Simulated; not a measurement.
Cd+, 47 electrons, occupied as [Kr] 4d9 5s1 5d1 (not the ground configuration). Calculated with a radial shooting solver on a logarithmic mesh with Libxc functionals: Dirac Kohn-Sham, PBE, spin-unpolarised, spherical densities, point nucleus; open shells fill j = l - 1/2 first.

Normalised radial functions P(r) = r R(r) (large component), r in bohr:

r,4p1/2
0.001941,0.0049
0.002652,0.0076
0.003594,0.0119
0.00491,0.0191
0.006707,0.0308
0.00909,0.0493
0.01242,0.0791
0.01683,0.1232
0.02299,0.1877
0.03141,0.2711
0.04257,0.3586
0.05816,0.4208
0.07882,0.3961
0.1077,0.2156
0.1471,-0.1334
0.1994,-0.5070
0.2724,-0.6400
0.3691,-0.2907
0.5043,0.4507
0.689,1.0754
0.9337,1.1428
1.276,0.7445
1.729,0.3159
2.362,0.0794
3.227,0.0106
4.373,0.0007
5.974,0.0000
8.096,0.0000
11.06,0.0000
15.11,0.0000

4p1/2: eigenvalue -89.320 eV, 2 radial nodes at r = 0.132, 0.421 bohr, <r> = 0.933 bohr, 90 % of the charge inside 1.38 bohr.

Cost: the run behind this needed 0.17 s on one thread (processor not recorded).
